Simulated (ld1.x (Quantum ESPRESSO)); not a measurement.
# Pseudopotential generation for Np: ultrasoft, BLYP, fully relativistic.

* Element: neptunium
* Generator: ld1.x (Quantum ESPRESSO) 7.5
* Type: ultrasoft
* Functional: BLYP
* Relativity: fully relativistic
* Frozen core: [Xe] 4f14 5d10
* Valence charge: 15
* Reference configuration: 5f5 6s2 6p6 6d0 7s2 7p0
* Partial waves: 6s (bound): rcut 2.00, rcutus 2.55 bohr; 7s (bound): rcut 2.00, rcutus 2.55 bohr; 6p (bound): rcut 2.35, rcutus 2.70 bohr; 7p (bound, empty): rcut 2.35, rcutus 2.70 bohr; 6d (bound, empty): rcut 3.20, rcutus 4.40 bohr; 6d channel at 3.2 Ry: rcut 3.20, rcutus 4.40 bohr; 5f (bound): rcut 1.50, rcutus 1.70 bohr; 5f channel at 2.1 Ry: rcut 1.50, rcutus 1.70 bohr
* Local potential: all-electron potential smoothed inside 4.35 bohr (lloc = -1)
* Core correction: a·sin(br)/r model core inside 1.55 bohr
* Augmentation charge: built from norm-conserving waves at rcut, not smoothed further

Open shells are filled in proportion to 2j + 1 (rel_dist='average').

Q: Does the generator finish with these settings?

A: No. ld1.x (Quantum ESPRESSO) 7.5 stopped with "chargeps: negative rho": the pseudo-density turned negative during the self-consistent test, most likely because a state had been found with a wrong node count and its wave set to zero before. Before that it printed "Warning: n=1, l=0 expected 0 nodes, found 1".

The run behind this lasted 1.7 s of wall time on one thread (processor not recorded).
